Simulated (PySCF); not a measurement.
C6H7ClNP.
Atom-mapped SMILES: `[CH2:1]=[CH:2][CH2:3][n:4]1[cH:5][p:6][c:7]([Cl:8])[cH:9]1` (hydrogens: H10, H11 on C1; H12 on C2; H13, H14 on C3; H15 on C5; H16 on C9)

Geometry (GFN2-xTB, Å), atoms numbered from 1 in this order:
```
atom  x, y, z in Å
C1     2.6039    0.7836    0.0636
C2     1.6378    0.1501   -0.5716
C3     0.7339   -0.8674    0.0672
N4    -0.6526   -0.5012   -0.1129
C5    -1.4220   -0.9397   -1.1312
P6    -3.0045   -0.2723   -1.1766
C7    -2.5577    0.6546    0.2620
Cl8   -3.5984    1.7515    1.0830
C9    -1.2787    0.4055    0.6734
H10    2.8192    0.5976    1.1033
H11    3.2284    1.5074   -0.4301
H12    1.4288    0.3506   -1.6137
H13    0.8927   -1.8463   -0.3970
H14    0.9485   -0.9463    1.1365
H15   -1.0160   -1.6594   -1.8198
H16   -0.7708    0.8406    1.5139
```

Computed at PBE0/pcSseg-1 (PySCF, non-relativistic), with Q(14N) = 0.02044 b, Q(35Cl) = −0.0817 b: N4, 14N (I = 1): χzz = -2.675 MHz, η = 0.243; Cl8, 35Cl (I = 3/2): χzz = -77.50 MHz, η = 0.035.

Q: Find the zero-field quadrupole resonance frequencies of 14N at N4.

A: From ν± = (3/4)|χ|(1 ± η/3) and ν0 = |χ|η/2: ν+ 2.169 MHz, ν− 1.844 MHz, ν0 0.325 MHz (pyrrole-type nitrogen).

Q: Find the zero-field quadrupole resonance frequencies of 35Cl at Cl8.

A: From ν = (|χ|/2)√(1 + η²/3): ν = 38.76 MHz (aryl chlorine). For 37Cl the ratio of quadrupole moments, 0.7881, gives 30.55 MHz.

Q: Apply the simplest Townes–Dailey estimate (no s hybridisation, no π bonding), ionic character = 1 − χzz/χ0, where χ0 is the coupling for one missing p electron along the bond: −109.74 MHz for 35Cl.

A: Cl8 on C7: 1 − (-77.50)/(-109.74) = 0.29. In this model a purely covalent bond gives χ0 and a free halide ion gives zero; s hybridisation or π bonding, where present, is counted here as ionic character.

In a crystal, neighbours and librations shift these lines. One conformer (not necessarily the lowest) at the GFN2-xTB geometry, without solvent, vibrations or thermal averaging. GFN2-xTB bond lengths can be off by several hundredths of an ångström, more for odd bonds, and the gradients follow them. A larger basis could move these couplings by a tenth or more.

The PBE0/pcSseg-1 NMR shielding run behind this (16 atoms in its input) took 1.9 min of wall time on one thread (processor not recorded).
